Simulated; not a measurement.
Geometry optimisation, RKS PBE/def2-SVP.

Input file:

```yaml
crystal:
  periodic: [false, false, false]
  atoms:
    - { symbol: "N", position_ang: [-0.1159, 1.3415, 1.4032] }
    - { symbol: C, position_ang: [-0.8782, 0.9116, 0.2007] }
    - { symbol: C, position_ang: [-0.1128, -0.0809, -0.6793] }
    - { symbol: Si, position_ang: [0.3068, -1.7579, 0.079] }
    - { symbol: S, position_ang: [1.5306, 0.6317, -1.2175] }
    - { symbol: H, position_ang: [0.73086, 0.79561, 1.45919] }
    - { symbol: H, position_ang: [-0.65986, 0.98011, 2.24297] }
    - { symbol: H, position_ang: [-1.7838, 0.4816, 0.5138] }
    - { symbol: H, position_ang: [-1.1318, 1.8052, -0.3668] }
    - { symbol: H, position_ang: [-0.6541, -0.2421, -1.5605] }
    - { symbol: H, position_ang: [0.8566, -2.6504, -0.9149] }
    - { symbol: H, position_ang: [1.1489, -1.7268, 1.2846] }
    - { symbol: H, position_ang: [-1.1047, -2.3828, 0.4436] }
    - { symbol: H, position_ang: [1.8272, -0.3071, -2.0658] }
basis:
  gaussian: { orbitals: def2-SVP }
hamiltonian:
  xc: pbe
relax:
  f_tol: 0.015
  max_steps: 40
output:
  orbitals: {}
```

Command:

```bash
$ dft run input.yaml --threads 2 --pin off --max-ram 3072MiB --backend cpu --events-out ev --progress --plain --runs-dir out
```

Q: Where does it end, and by what steps?

A: The run converged. After 10 steps the energy has fallen by 0.589 eV; H7 moved furthest, 0.71 Å.

```csv
step,energy less start (eV),largest force component (eV/Å),accepted
0,0.0000,2.486,yes
1,-0.3811,0.603,yes
2,-0.4475,0.426,yes
3,-0.4771,0.512,yes
4,-0.5066,1.161,yes
5,-0.5699,0.251,yes
6,-0.5479,0.458,no
7,-0.5847,0.096,yes
8,-0.5886,0.046,yes
9,-0.5890,0.027,yes
10,-0.5891,0.008,yes
```

```xyz
14
Properties=species:S:1:pos:R:3
N -0.278 1.190 1.509
C -0.868 0.931 0.207
C -0.151 -0.081 -0.728
Si 0.196 -1.770 0.091
S 1.444 0.690 -1.283
H 0.723 1.407 1.407
H -0.335 0.360 2.114
H -1.909 0.569 0.356
H -0.963 1.898 -0.338
H -0.788 -0.245 -1.625
H 0.764 -2.700 -0.947
H 1.186 -1.652 1.215
H -1.085 -2.361 0.627
H 2.025 -0.437 -1.783
```

The run took 23 s on 2 threads of Intel(R) Xeon(R) Platinum 8488C (Sapphire Rapids), on a shared host, peak memory 0.2 GiB.
